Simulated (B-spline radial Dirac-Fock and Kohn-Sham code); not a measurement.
## Magnetic form factor of the 4d shell of Ra⁵⁰⁺

System: Ra⁵⁰⁺, 1s2 2s2 2p6 3s2 3p6 3d10 4s2 4p6 4d2.

The run's input, task.json:

```json
{"items": [{
  "Z": 88,
  "q": 50,
  "cfg": [[1, 0, 2], [2, 0, 2], [2, 1, 6], [3, 0, 2], [3, 1, 6], [3, 2, 10], [4, 0, 2], [4, 1, 6], [4, 2, 2]],
  "A": 226,
  "rrms": 5.7211,
  "do": ["scatter"],
  "s": [0.0, 0.05, 0.1, 0.15, 0.2, 0.25, 0.3, 0.35, 0.4, 0.45, 0.5, 0.6, 0.7, 0.8, 0.9, 1.0, 1.1, 1.2, 1.4, 1.6, 1.8, 2.0, 2.5, 3.0, 3.5, 4.0, 5.0, 6.0],
  "pz": [0, 0.1, 0.14, 0.21, 0.3, 0.42, 0.61, 0.87, 1.3, 1.8, 2.6, 3.7, 5.3, 7.6, 11.0, 16.0, 23.0, 32.0, 46.0, 66.0, 95.0],
  "hv_scatter": [1000, 2000, 5000, 10000, 17479.3, 20000, 30000, 500000]
}]}
```

Run with: `python xray_run.py task.json out`

Calculated with a B-spline atomic structure program, using configuration-average Dirac-Fock orbitals. ⟨j_K⟩ is the integral of the 4d radial density with the spherical Bessel function j_K(4πsr), s = sin θ/λ.

| s (Å⁻¹) | ⟨j0⟩ | ⟨j2⟩ | ⟨j4⟩ |
| --- | --- | --- | --- |
| 0 | 1.0000 | 0.0000 | 0.0000 |
| 0.05 | 0.9978 | 0.0009 | 0.0000 |
| 0.1 | 0.9911 | 0.0035 | 0.0000 |
| 0.15 | 0.9802 | 0.0079 | 0.0000 |
| 0.2 | 0.9650 | 0.0139 | 0.0001 |
| 0.25 | 0.9457 | 0.0215 | 0.0002 |
| 0.3 | 0.9227 | 0.0305 | 0.0003 |
| 0.35 | 0.8960 | 0.0407 | 0.0006 |
| 0.4 | 0.8662 | 0.0521 | 0.0010 |
| 0.45 | 0.8333 | 0.0644 | 0.0016 |
| 0.5 | 0.7979 | 0.0775 | 0.0024 |
| 0.6 | 0.7208 | 0.1050 | 0.0048 |
| 0.7 | 0.6380 | 0.1329 | 0.0084 |
| 0.8 | 0.5525 | 0.1598 | 0.0134 |
| 0.9 | 0.4675 | 0.1841 | 0.0199 |
| 1 | 0.3854 | 0.2046 | 0.0279 |
| 1.1 | 0.3088 | 0.2205 | 0.0372 |
| 1.2 | 0.2392 | 0.2310 | 0.0476 |
| 1.4 | 0.1260 | 0.2355 | 0.0704 |
| 1.6 | 0.0498 | 0.2198 | 0.0929 |

Radial moments of the shell: ⟨r²⟩ = 0.1207, ⟨r⁴⟩ = 0.02120, ⟨r⁶⟩ = 0.004855 in powers of bohr.
